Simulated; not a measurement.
Reactions of CH4FNOSi, SMILES `O[SiH2]N=CF`.

Gas-phase electronic energies from the program, PBE0-D4/def2-TZVP geometries. CBS: MP2 limit from def2 TZ/QZ plus the TZ coupled-cluster correction, frozen cores. This one scheme is used for every species. Double bonds are as drawn, so ΔE can hold a change between cis and trans. DFT in def2-TZVPP. B3LYP here is the variant with VWN-RPA as its local correlation; programs differ in this. For Ga, Ge outer-core shells are correlated without core-valence functions, which leaves a few kJ/mol of doubt a bond. Scalar relativity is left out up to krypton. Each species was taken in one conformer, which may not be the lowest.

| reaction | CCSD(T)/CBS(def2) (eV) |
| --- | --- |
| `O[SiH2]/N=C/F` + H₂O → `O[SiH2]O` + `N=CF` | -0.48 |
| `O[SiH2]/N=C/F` + `[NH2][ZnH]` → `O[SiH2][NH][ZnH]` + `N=CF` | -0.29 |
| `O[SiH2]/N=C/F` + `CC(O)=S` → `CC(=S)O[SiH2]O` + `N=CF` | -0.14 |
| `O[SiH2]/N=C/F` + `C[SiH2][Al]([CH3])[OH]` → `[CH3][Al]([OH])[SiH2]O` + `C[SiH2]/N=C/F` | 0.22 |
| `O[SiH2]/N=C/F` + CH₃NH₂ → `CN[SiH2]O` + `N=CF` | ? |
| `O[SiH2]/N=C/F` + `[BH2][GaH][SiH3]` → `O[SiH2][GaH][SiH3]` + `BN=CF` | ? |
| `O[SiH2]/N=C/F` + `OCOCO` → `OCO[SiH2]O` + `OC/N=C\F` | -0.56 |
| `O[SiH2]/N=C/F` → `O/C(F)=N/[SiH3]` | ? |
| `O[SiH2]/N=C/F` + `CCC(N)=O` → `C[SiH2]/N=C/F` + `NC(=O)CO` | 1.46 |
| `O[SiH2]/N=C/F` + `F[SiH2]C#[C][GeH3]` → `O[SiH2]C#[C][GeH3]` + `F/C=N/[SiH2]F` | -0.04 |

(1) Fill in the missing values. (An estimate is asked.)

Largest T1 diagnostic: 0.017, for `CC(O)=S`.

## Answers

(1) Computed: `O[SiH2]/N=C/F` + CH₃NH₂ → `CN[SiH2]O` + `N=CF`: -0.04 eV; `O[SiH2]/N=C/F` + `[BH2][GaH][SiH3]` → `O[SiH2][GaH][SiH3]` + `BN=CF`: -0.63 eV; `O[SiH2]/N=C/F` → `O/C(F)=N/[SiH3]`: +1.23 eV.

Wall times of runs on species here (3 to 14 atoms): PBE0-D4/def2-TZVPP single point (25 runs), 0.2 to 8.5 s each on 2 to 4 threads, plus one NVIDIA H100 GPU for one of the runs; PBE0-D4/def2-TZVP vibrational analysis (18 runs), 0.8 s to 9 min each on 2 to 4 threads. They ran on various AMD EPYC, Arm Neoverse and Intel Xeon processors (where recorded). Some hosts and some GPUs were shared with other jobs. The program was a development build.
